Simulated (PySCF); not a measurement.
Methyldichloroborane, CH3BCl2.
Atom-mapped SMILES: `[CH3:1][B:2]([Cl:3])[Cl:4]` (hydrogens: H5, H6, H7 on C1)

Method used: PBE0-D3(BJ)/def2-SVP geometry optimisation, gas phase (PySCF 2.14.0).

What internal coordinates does the optimisation give?

| bond | length (pm) | order |
| --- | --- | --- |
| C1–B2 | 155.7 | single |
| B2–Cl3, B2–Cl4 | 175.5 | single |
| C1–H5, C1–H6, C1–H7 | 110.1 | single |

Bonds in one row agree within 1 pm and their mean is given. Orders are formal, as drawn. A selection of angles:
| angle | degrees |
| --- | --- |
| B2–C1–H5 | 113.4 |
| B2–C1–H6 | 109.8 |
| H5–C1–H6 | 109.3 |
| H6–C1–H7 | 105.7 |
| C1–B2–Cl3 | 122.1 |
| C1–B2–Cl4 | 120.4 |
| Cl3–B2–Cl4 | 117.4 |

The 4 heavy atoms lie in one plane (0.001 Å rms). B2 (three-coordinate boron) is planar (angles 122.1°, 120.4° and 117.4°, sum 360.0°, 0.00 Å off the plane of its three neighbours).

Point group: Cs (tolerance 0.08 Å). Stationary, but not proved a minimum.

Time and hardware: the PBE0-D3(BJ)/def2-SVP geometry optimisation behind this (7 atoms in its input) took 16 s on one thread of Arm Neoverse N1, with a peak memory of 0.34 GiB. The host was shared with other jobs, which can slow a run.
